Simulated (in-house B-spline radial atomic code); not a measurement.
Successive ionisation energies of bohrium; each step leads to the configuration of the next row (after the last: bare). Dirac energy differences include first-order Breit, QED and recoil terms. NIST's values go from ground level to ground level; the uncertainty of those that are theory runs from under 0.1 % in few-electron ions to several per cent in heavy many-electron ones. Computed with a radial B-spline atomic code at the basis-set limit: Dirac-Hartree-Fock, average of the configuration, finite nuclei.

For ions that NIST doesn't list, the configuration is carried over from the isoelectronic series.

```csv
ion,configuration,ionisation energy (eV),tabulated value (eV),computed minus tabulated (eV),highest orbital,largest mean radius (bohr)
Bh96+,[Ne] 3s1,17977.7,18000,-22,3s1/2,0.10821
Bh97+,[He] 2s2 2p6,38054.7,35200,2855,2p3/2,0.046126
Bh98+,[He] 2s2 2p5,38625.8,35700,2926,2p3/2,0.045893
Bh99+,[He] 2s2 2p4,39201.2,36300,2901,2p3/2,0.045662
Bh100+,[He] 2s2 2p3,39780.9,36800,2981,2p3/2,0.045434
Bh101+,[He] 2s2 2p2,40364.9,46100,-5735,2p3/2,0.045207
Bh102+,[He] 2s2 2p1,40953.3,46900,-5947,2p3/2,0.044983
Bh103+,[He] 2s2,47803.8,47800,4,2s1/2,0.042554
Bh104+,[He] 2s1,48405.4,-,-,2s1/2,0.042402
Bh105+,1s2,187261.9,187260,2,1s1/2,0.01064
Bh106+,1s1,190317.9,190329,-11,1s1/2,0.010584
```

Problem. Where is the largest jump?

Solution. From Bh104+ to Bh105+, by a factor of 3.87 (48405 to 187260 eV); the highest orbital goes from 2s1/2 to 1s1/2.

Where a p, d or f electron is removed, the computed value is a mean over both j, so it misses the tabulated one by a part of the spin-orbit splitting; averaging over terms and missing correlation add to the gap, relatively most at low charge.

Time and hardware: 11 timed runs behind this took 0.1 to 0.43 s of wall time each (median 0.34 s), on one thread (processor not recorded).
